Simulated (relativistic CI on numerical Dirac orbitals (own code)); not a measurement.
Slater and spin-orbit integrals, Rg LXXIX

Method of calculation: Dirac-Coulomb-Breit CI, separate exchange-only KLI orbitals for each configuration, model QED, unscaled Slater integrals (own radial code, finite nucleus).

Slater integrals F^k, G^k are unscaled and averaged over j, outside the closed core [Ar] 3d10; ζ comes from projecting the Hamiltonian with its Breit term on Σ l·s of the shell.

- 4s2 4p3: F^2(4p,4p) = 430020, ζ(4p) = 4.8514e+06 cm⁻¹; <r>(4p) = 0.2286, <r^2>(4p) = 0.05976 (bohr units).
- 4s2 4p2 4d: F^2(4p,4p) = 429980, ζ(4p) = 4.8552e+06, F^2(4p,4d) = 426280, G^1(4p,4d) = 516880, G^3(4p,4d) = 331900, ζ(4d) = 522280 cm⁻¹; <r>(4p) = 0.2286, <r^2>(4p) = 0.05977, <r>(4d) = 0.2297, <r^2>(4d) = 0.06059 (bohr units).
- 4s 4p4: F^2(4p,4p) = 430020, G^1(4s,4p) = 554550, ζ(4p) = 4.8485e+06 cm⁻¹; <r>(4s) = 0.2139, <r^2>(4s) = 0.05183, <r>(4p) = 0.2285, <r^2>(4p) = 0.05975 (bohr units).

Averages of the first 10 configurations, taken without configuration mixing, which lowers the lowest level and can move excited configurations by several eV; other configurations of the list can lie among them:

| Configuration | Parity | States | Average energy above the lowest level (eV) |
| --- | --- | --- | --- |
| 4s2 4p3 | odd | 20 | 902.7 |
| 4s2 4p2 4d | even | 150 | 1602.4 |
| 4s 4p4 | even | 30 | 1724.3 |
| 4s2 4p 4d2 | odd | 270 | 2307.8 |
| 4s2 4p2 4f | odd | 210 | 2017.6 |
| 4p5 | odd | 6 | 2565.4 |
| 4s 4p3 4d | odd | 400 | 2415.8 |
| 4s2 4p 4f2 | odd | 546 | 3135.1 |
| 4s 4p3 4f | even | 560 | 2831.0 |
| 4s2 4p 4d 4f | even | 840 | 2718.8 |

Timing: the calculation behind this took 0.8 s of wall time on one thread (processor not recorded).
